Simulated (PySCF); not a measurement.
## Structure from NMR data

Molecular formula: C$_{4}$H$_{8}$O$_{2}$Si$_{2}$. Simulated spectra:

¹H NMR (400 MHz, computed): δ 5.53 (m, 1H), 4.17 (m, 1H), 4.01 (m, 1H), 2.63 (m, 1H), 0.95 (m, 1H), 0.89 (m, 1H), 0.58 (m, 1H), 0.54 (m, 1H).

¹³C{¹H} NMR (computed): δ 180.1 (C), 55.6 (CH2), -1.6 (CH2), -1.7 (CH2).

[PySCF 2.14.0 with density-fitted response routines: GIAO PBE0/pcSseg-1 shieldings; GFN2-xTB geometry; one computed conformer; in vacuum; relativity neglected]

Chemical shifts δ = σref − σ; TMS for ¹H (σ = 31.72 ppm), ¹³C (σ = 186.93 ppm), all at this level.

Q: Choose the structure that fits.
A. C#C[C@H]([SiH2][SiH3])C(=O)O
B. C=CC#C[Si@H](O)O[SiH3]
C. [SiH3]O[SiH2]c1ccco1
D. O=C1OC[Si@H]1[SiH]1CC1

A: D. 

- Rings plus π bonds: 3 (2 rings in the answer).
- 4 carbon signals for 4 carbons: no two carbons are equivalent.
- Carbon types of the structure: 1 × C, 3 × CH2, leaving 2 H on heteroatoms.
- δC 180.1: carbonyl carbon.
- δC 55.6: sp3 CH2 bonded to O and Si; the inductive effect lowers its shielding.
- δC -1.6, -1.7: three-membered-ring carbon; carbons of three-membered rings are unusually shielded.
- δH 4.17, 4.01: hydrogen on an sp3 CH2 bonded to O and Si; its carbon carries O, hence the downfield position.
- δH 0.95, 0.89, 0.58, 0.54: hydrogen on a three-membered-ring carbon; cyclopropane-type protons are shielded by the ring.

The others: [SiH3]O[SiH2]c1ccco1 would give 5 signals for carbon-bound and other non-exchanging H, not 8; C#C[C@H]([SiH2][SiH3])C(=O)O would give 5 signals for carbon-bound and other non-exchanging H, not 8; C=CC#C[Si@H](O)O[SiH3] would give 5 signals for carbon-bound and other non-exchanging H, not 8.

Shifts are as computed. Against solution values, carbons near 30 ppm lie about +3 ppm off and those near 130 ppm about +5 ppm. Of 1211 compounds with measured shifts, 218 miss one by over three times the rms of a fit or turn the order of signals round; such compounds aren't used in these exercises. No couplings were computed; multiplicities are counted from neighbouring protons, with m where these are inequivalent, close in shift, in a saturated or five-membered ring or joined by F or P, and br s for small geminal =CH2 splittings.

Time and hardware: 4 timed runs behind this (PBE0/pcSseg-1 NMR shielding; inputs of 16 atoms) needed 57 s to 1.8 min of wall time each, on one thread of Arm Neoverse N1 or Intel Xeon at 2.5 GHz. The hosts were shared, so the times are rough.
